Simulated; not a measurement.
Ionisation ladder of germanium, from Ge to Ge7+. Each ion is in the ground configuration listed by NIST, and IE = E(next ion) - E(this ion). Method: Dirac Kohn-Sham, PBE, spin-unpolarised, spherical densities, finite nucleus; open shells fill j = l - 1/2 first; Fermi nuclear charge, rms radius 4.0742 fm; computed with a radial shooting solver on a logarithmic mesh with Libxc functionals.

species      configuration  E (hartree)  IE, Delta-SCF (eV)  -e(HOMO) (eV)   HOMO  IE, NIST (eV)       kind  error (eV)
Ge       [Ar] 3d10 4s2 4p2  -2098.92888               7.532          3.947  4p1/2          7.899       exp.      -0.367
Ge+      [Ar] 3d10 4s2 4p1  -2098.65208              15.605         11.366  4p1/2         15.935       exp.      -0.330
Ge2+         [Ar] 3d10 4s2  -2098.07862              34.791         29.246  4s1/2         34.058       exp.      +0.734
Ge3+         [Ar] 3d10 4s1  -2096.80006              46.341         40.450  4s1/2         45.716       exp.      +0.626
Ge4+             [Ar] 3d10  -2095.09705              90.719         77.785  3d5/2          90.50       exp.      +0.219
Ge5+              [Ar] 3d9  -2091.76319              118.11         104.04  3d5/2          115.9  semi-emp.        +2.2
Ge6+              [Ar] 3d8  -2087.42263              147.66         132.54  3d5/2            145     theory        +2.8
Ge7+              [Ar] 3d7  -2081.99622              179.22         163.11  3d5/2            176     theory        +2.8

Reference values: NIST Atomic Spectra Database (exp. = measured, semi-emp. = semi-empirical, theory = theoretical value adopted there). Errors are taken from the NIST values before rounding. The ionisation energy per charge of the ion left behind rises most, in proportion, at Ge4+ ([Ar] 3d10), from 11.585 to 18.144 eV. Against the entries that are not theoretical the mean signed error is -0.2 % and the largest -4.6 %. Spin polarisation and multiplet splitting are left out, so open shells lie too high by an amount that depends on their filling.

Beside tabulated values, note that spin-unpolarised runs miss the spin-polarisation part of the exchange energy of open shells.

Cost: 9 timed runs behind this took 0.08 to 4.2 s of wall time each (median 0.09 s), on one thread (processor not recorded).
